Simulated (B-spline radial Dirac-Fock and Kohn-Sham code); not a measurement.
## How the binding energies of Ra⁶³⁺ add up

System: the Ra⁶³⁺ ion, configuration [Ar] 3d7; nuclear rms radius 5.7211 fm (A = 226).

The computed values come from a B-spline atomic structure program: Dirac-Fock ΔSCF + Breit + QED. Correlation energy is missing from these numbers. Energies are counted from the vacuum level.

All terms are in eV, carry their sign (relaxation lowers the binding energy) and add up to the binding energy; ⟨r⟩ is the mean radius of the orbital in the initial state.

```csv
subshell,−ε (Koopmans),relaxation,Breit,self-energy,vacuum polarisation,binding energy,⟨r⟩ (bohr)
1s,108984.8,-51.10,-410.36,-286.15,67.04,108304.2,0.015
2s,23608.6,-16.53,-50.85,-45.97,10.28,23505.5,0.060
2p1/2,22887.7,-20.76,-82.77,-3.33,1.04,22781.9,0.049
2p3/2,19780.8,-16.74,-45.73,-4.36,-0.28,19713.7,0.059
3s,8745.1,-2.44,-11.68,-11.64,2.56,8721.9,0.152
3p1/2,8435.0,-3.06,-18.91,-1.28,0.31,8412.0,0.143
3p3/2,7664.4,-2.30,-10.23,-1.38,-0.07,7650.4,0.158
3d,7129.0,-3.23,-6.96,0.28,-0.08,7119.0,0.140
```

For the deepest level, K (1s), the Breit terms make up -0.379 % of the binding energy, QED -0.202 % and orbital relaxation -0.047 %.

Spin-orbit splittings: 2p 3068.2 eV, 3p 761.6 eV.

Going to the tabulated ground configuration of the next ion removes an electron from M4,5 (3d), computed at 7119.0 eV. NIST lists 7056 ± 19 eV as the ionisation energy of this species (theoretical), -62.98 eV from the computed value. Where a p, d or f shell is open in either ion the computed value averages over both j values and all terms, while the table refers to the lowest levels; that difference holds spin-orbit splitting (largest in heavy or highly charged ions), term energies where several electrons share open shells, and correlation, and it can reach 10 % or more.
